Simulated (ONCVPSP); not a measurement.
## chlorine (Cl) ONCV: all-electron and pseudo phase curves

Cl, optimised norm-conserving Vanderbilt (ONCV), made with ONCVPSP 4.0.1 (PW91, scalar-relativistic). Core [Ne], reference 3s1 3p6. Waves: 3s: rc 0.95 bohr, ncon 3, nbas 7, qcut 5.7 1/bohr, 1 projector; 3p: rc 1.50 bohr, ncon 5, nbas 9, qcut 6.5 1/bohr, 3 projectors, debl 2.7 Ha; d scattering state at 0.46 Ha: rc 1.30 bohr, ncon 5, nbas 8, qcut 8.2 1/bohr, 2 projectors, debl 3.2 Ha. Local part: polynomial inside 0.80 bohr (lpopt 3, dvloc0 1 Ha). Core correction: Teter function, fcfact 4.5, rcfact 1.5.

The phase is arctan(r·R′/R) of the radial function R(r), unwrapped; energies in Ha, scanned from -2 to 5 Ha. A pole is an energy at which the radial function vanishes at the test radius. The pseudo phase is shifted by a multiple of π to meet the all-electron one at the reference energy, and phase errors are pseudo minus all-electron; the curves can meet again beyond the range given. Levels narrower than the energy grid can be missing from the lists of poles.

```tsv
channel	radius (bohr)	reference energy (Ha)	poles, all-electron	poles, pseudo	unbroken range about the reference energy with phases within 0.05 rad	phase error 1 Ha above the reference energy (rad)
s	0.96	-0.79	none	1.60	below 0.0	-0.086
p	1.53	-0.34	2.04	2.04	the whole range	-0.000
d	1.32	0.46	3.49	3.49	the whole range	+0.000
```

Note: no bound ghost flagged; GHOST(+) flagged for s at 36.1 eV.

Phases in the d channel:

| E (Ha) | all-electron | pseudo |
| --- | --- | --- |
| -1.98 | 0.999 | 0.999 |
| -1.62 | 0.920 | 0.920 |
| -1.26 | 0.812 | 0.812 |
| -0.90 | 0.656 | 0.656 |
| -0.54 | 0.429 | 0.429 |
| -0.18 | 0.106 | 0.106 |
| 0.18 | -0.286 | -0.286 |
| 0.54 | -0.650 | -0.650 |
| 0.90 | -0.922 | -0.922 |
| 1.26 | -1.109 | -1.109 |
| 1.62 | -1.240 | -1.240 |
| 1.98 | -1.336 | -1.336 |
| 2.34 | -1.409 | -1.409 |
| 2.70 | -1.468 | -1.468 |
| 3.06 | -1.518 | -1.518 |
| 3.42 | -1.563 | -1.563 |
| 3.78 | -1.604 | -1.604 |
| 4.14 | -1.645 | -1.645 |
| 4.50 | -1.686 | -1.686 |
| 4.86 | -1.732 | -1.732 |

Cost: the ONCVPSP run behind this took 5.1 s of wall time on one thread (processor not recorded).
